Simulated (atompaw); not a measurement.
# Es PAW (atompaw): all-electron and pseudo phase curves

Es (Z = 99), PAW, made with atompaw 4.2.0.5 (PBEsol, scalar-relativistic). Core [Xe] 4f14 5d10 5f10, reference 6s2 6p6 6d0 7s0 7p0 (charge +3). Waves: 6s (bound): rc 1.70 bohr; 7s (bound, empty): rc 2.95 bohr; 6p (bound): rc 1.90 bohr; 7p (bound, empty): rc 2.95 bohr; 6d (bound, empty): rc 2.95 bohr; 6d channel at 1.45 Ry: rc 2.95 bohr. Local part: troulliermartins scheme with l = 3 at 0 Ry, radius 2.70 bohr. Core correction: smooth core density matched at 2.40 bohr. Augmentation charge: besselshape compensation charge, radius 2.70 bohr; PAW radius 2.95 bohr; waves and projectors: custom rrkj gramschmidtortho.

The phase is arctan(r·u′/u) with u = r·R(r), unwrapped; energies in Ry, scanned from -8 to 5 Ry. A pole is an energy at which the radial function vanishes at the test radius. The pseudo phase is shifted by a multiple of π to meet the all-electron one at the reference energy, and phase errors are pseudo minus all-electron; the curves can meet again beyond the range given. Levels narrower than the energy grid can be missing from the lists of poles.

| channel | radius (bohr) | reference energy (Ry) | poles, all-electron | poles, pseudo | unbroken range about the reference energy with phases within 0.05 rad | phase error 1 Ry above the reference energy (rad) |
| --- | --- | --- | --- | --- | --- | --- |
| s | 2.96 | -1.77 | -6.39, 0.14 | -6.39, -0.04 | below 0.9 | -0.011 |
| p | 2.96 | -1.24 | -3.72, 2.07 | -3.73, 0.60 | below -0.8 | -0.144 |
| d | 2.96 | -1.72 | -1.05, 4.84 | -1.08, 2.40 | below 1.7 | -0.013 |

Phases in the s channel:

```csv
E (Ry),all-electron,pseudo
-8.00,1.424,1.423
-7.52,1.416,1.414
-7.04,1.404,1.402
-6.56,1.358,1.356
-6.08,-1.730,-1.732
-5.60,-1.753,-1.756
-5.12,-1.772,-1.775
-4.64,-1.795,-1.798
-4.16,-1.825,-1.829
-3.68,-1.869,-1.874
-3.20,-1.942,-1.947
-2.72,-2.086,-2.093
-2.24,-2.492,-2.499
-1.76,-3.675,-3.675
-1.28,-4.348,-4.354
-0.80,-4.556,-4.567
-0.32,-4.654,-4.670
0.16,-4.715,-4.739
0.64,-4.762,-4.800
1.12,-4.804,-4.870
1.60,-4.850,-4.982
2.08,-4.909,-5.266
2.56,-4.999,-6.535
3.04,-5.182,-7.446
3.52,-5.728,-7.653
4.00,-6.939,-7.741
4.48,-7.443,-7.792
4.96,-7.612,-7.830
```

The atompaw run behind this took 6 s of wall time on one thread (processor not recorded).
